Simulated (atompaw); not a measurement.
**PBE PAW (atompaw) dataset for Co, scalar-relativistic all-electron reference.**

The input file (atompaw 4.2.0.5):

```
Co 27
GGA-PBE scalarrelativistic loggrid 1500 logderivrange -10 5 376
4 4 3 0 0 0
4 1 0
3 2 7
0 0 0
c
c
v
v
c
v
v
v
2
1.50 1.50 1.00 0.75
n
n
y
0.05
n
custom rrkj gramschmidtortho sinc
3 0.5 troulliermartins
1.20
1.50
1.15
1.45
1.50
1.20
PWSCFOUT
UPFDX 0.0125d0 UPFXMIN -7.d0 UPFZMESH 27.d0
END
```

Command:

```bash
atompaw < Co.input > Co.log
```

Output (summary file):

```
[... start of the log left out ...]
   Valence                  :     -376.11328643473382

 PAW parameters:
       lmax =            2
         rc =    1.5011906593202948
        irc =         1022
   rc_shape =    1.5011906593202948
    rc_vloc =    1.0069619094910682
    rc_core =   0.75256826630056939
   Vloc: Norm-conserving Troullier-Martins with l= 3;e=   5.0000E-01
   Projector type: RRKJ pseudization + Gram-Schmidt ortho.
   Sinc^2 compensation charge shape zeroed at rc

 Number of basis functions     6
 No.   n  nodes  l      Energy         Cp coeff         Occ
  1    3    2    0   -0.7526606E+01  0.1000000E+01  0.2000000E+01
  2    4    3    0   -0.4020440E+00 -0.8841132E-01  0.2000000E+01
  3    3    1    1   -0.4824203E+01  0.1000000E+01  0.6000000E+01
  4    4    2    1   -0.9382573E-01 -0.5019369E+00  0.0000000E+00
  5    3    0    2   -0.6029964E+00  0.1000000E+01  0.7000000E+01
  6  999    1    2    0.5000000E-01  0.3456457E+00  0.0000000E+00

 Eigenvalues of overlap operator (in the basis of projectors):
    1       -5.64841603E+00
    2       -2.61658427E-01
    3       -5.26648755E-02
    4        1.50784811E+00
    5        1.61235246E+01
    6        6.36405472E+01

The overlap operator has at least one negative eigenvalue!
It might be not positive definite...
Program is stopping.
This probably means that your projectors are too similar
or that your PAW basis is incomplete.
Advice: try to change your input parameters (f.i. : reference energies).
```

The run stopped because the overlap operator built from these waves and projectors is not positive definite.

The run took about 4.8 s on one core of a shared server CPU.
